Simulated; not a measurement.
Geometry (Å), basis def2-TZVP:
```xyz
2

Pb     0.00000     0.00000    -0.78917
Br     0.00000     0.00000     1.84891
```

Output of a run of the program:

```
WARN dft: RAYON_NUM_THREADS=1 ignored (pool sized by the plan → 1); use --threads N
Functional definition: PBE
integrals: 0.03 GiB planned
758 factors; their error is unknown
mean field: 0.29 GiB planned
mean field evaluation 1: about -75285.4521 eV, gradient 1.0e1 eV
mean field evaluation 2: about -75272.3456 eV, gradient 4.4e1 eV
mean field evaluation 4: about -75286.2476 eV, gradient 2.0e0 eV
mean field evaluation 8: about -75286.2678 eV, gradient 1.4e-2 eV
mean field evaluation 16: about -75286.2452 eV, gradient 5.3e-5 eV
mean field -75286.24523382 eV, -2766.7184814929 hartree, gradient 3.9e-5 eV, S^2 0.752083; 1 other end points of the search recorded, 0 dependent functions left out
the calculation of the forces begins
reference -75286.24526877 eV, -2766.7184827774 hartree; 29, 28 occupied and 69, 70 virtual orbitals, 758 factors
relax step   1: F+E_penalty+E_count = -75286.24523382 eV  Δ(F+E_penalty+E_count) = +0.000e0 eV  max|allowed force component| = 8.029e-2 eV/Å  Δτ_max = 0.0000 Å  (48 SCF iters, accepted)
these checks for a lower state are left out or cut short: starts, cluster_reference, orbital_swaps, neighbouring_geometries, increment
integrals: 0.03 GiB planned
758 factors; their error is unknown
mean field: 0.29 GiB planned
mean field evaluation 32: about -75286.2456 eV, gradient 3.8e-4 eV
mean field -75286.24557900 eV, -2766.7184941782 hartree, gradient 1.4e-5 eV, S^2 0.752059; 0 other end points of the search recorded, 0 dependent functions left out
the calculation of the forces begins
reference -75286.24561394 eV, -2766.7184954623 hartree; 29, 28 occupied and 69, 70 virtual orbitals, 758 factors
relax step   2: F+E_penalty+E_count = -75286.24557900 eV  Δ(F+E_penalty+E_count) = -3.452e-4 eV  max|allowed force component| = 2.227e-2 eV/Å  Δτ_max = 0.0059 Å  (31 SCF iters, accepted)
these checks for a lower state are left out or cut short: starts, cluster_reference, orbital_swaps, neighbouring_geometries, increment
integrals: 0.03 GiB planned
758 factors; their error is unknown
mean field: 0.29 GiB planned
mean field -75286.24560686 eV, -2766.7184952018 hartree, gradient 1.3e-5 eV, S^2 0.752064; 0 other end points of the search recorded, 0 dependent functions left out
the calculation of the forces begins
reference -75286.24564180 eV, -2766.7184964860 hartree; 29, 28 occupied and 69, 70 virtual orbitals, 758 factors
relax step   3: F+E_penalty+E_count = -75286.24560686 eV  Δ(F+E_penalty+E_count) = -2.785e-5 eV  max|allowed force component| = 3.993e-4 eV/Å  Δτ_max = 0.0013 Å  (32 SCF iters, accepted)
integrals: 0.03 GiB planned
758 factors; their error is unknown
mean field: 0.29 GiB planned
mean field evaluation 64: about -75286.2454 eV, gradient 7.4e-2 eV
mean field -75286.24560686 eV, -2766.7184952018 hartree, gradient 1.5e-5 eV, S^2 0.752064; 2 other end points of the search recorded, 0 dependent functions left out
the calculation of the forces begins
reference -75286.24564180 eV, -2766.7184964860 hartree; 29, 28 occupied and 69, 70 virtual orbitals, 758 factors
Total energy: -75286.24564180 eV, -2766.7184964860 hartree
Atom 0 at     0.000000     0.000000    -0.784572 Å, force    -0.000000     0.000000     0.000399 eV/Å
Atom 1 at    -0.000000    -0.000000     1.844313 Å, force    -0.000000     0.000000    -0.000399 eV/Å
Dipole moment:     0.000000    -0.000000    -0.678447 e Å
```

### Question
Write an input that produces this run.

### Answer
One answer among several that fit: 
Input:
```yaml
crystal:
  periodic: [false, false, false]
  atoms:
    - {symbol: Pb, position_ang: [-0.00000000, -0.00000000, -0.78916918]}
    - {symbol: Br, position_ang: [0.00000000, 0.00000000, 1.84891064]}
basis:
  gaussian:
    orbitals: def2-TZVP
hamiltonian:
  xc: {name: PBE}
magnetization: {spin_polarized: true, initial_magnetization: 1}
relax: {f_tol: 0.003, max_steps: 100}
```
